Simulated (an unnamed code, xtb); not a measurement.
# Ranking isomers of CH7FNSi+

3 gas-phase structures of CH7FNSi+, found in a search over its isomers (lower ones may exist). Each was relaxed with GFN2-xTB; where two conformers were screened, the lower at r2SCAN-D4/def2-SVP is listed:

A. `[NH3+]C[SiH2]F`, a singlet
B. `C[NH2+][SiH2]F`, a singlet
C. `C[Si@H]([NH3+])F`, a singlet

Estimate their order in r2SCAN-D4/def2-SVP energy at these geometries, lowest first.

Calculated order at r2SCAN-D4/def2-SVP: C (0.0), B (85.6), A (125.3) kJ/mol.

Energies above the lowest of each column, in kJ/mol; the last columns are at PBE0-D3(BJ)/def2-SVP geometries and were run for some of them only (a dash: not run or not comparable):

```csv
structure,GFN2-xTB,HF/STO-3G,r2SCAN-D4/def2-SVP,PBE0-D3(BJ)/def2-SVP,CCSD(T)/def2-SVP + ΔMP2/def2-TZVPP
C,16.8,0.0,0.0,0.0,0.0
B,0.0,55.5,85.6,84.1,81.7
A,82.4,156.2,125.3,–,–
```

CCSD(T)/def2-SVP + ΔMP2/def2-TZVPP puts C lowest of those it was run on; GFN2-xTB picks B. Flexible structures stand in one conformer each, not always the lowest. Frequencies (PBE0-D3(BJ)/def2-SVP) were run for B, C alone. ΔMP2 is the change of the MP2 energy from the smaller to the larger basis.

Programs: unnamed code, xtb 6.7.1.

Wall times with 11 atoms in the input: unnamed code (14 runs), 0.43 s to 3.6 min each. They ran on 2 threads of Intel Xeon at 2.5 GHz (Skylake/Cascade Lake). The times give a sense of scale. The hosts were shared, and the unnamed code was a development build.
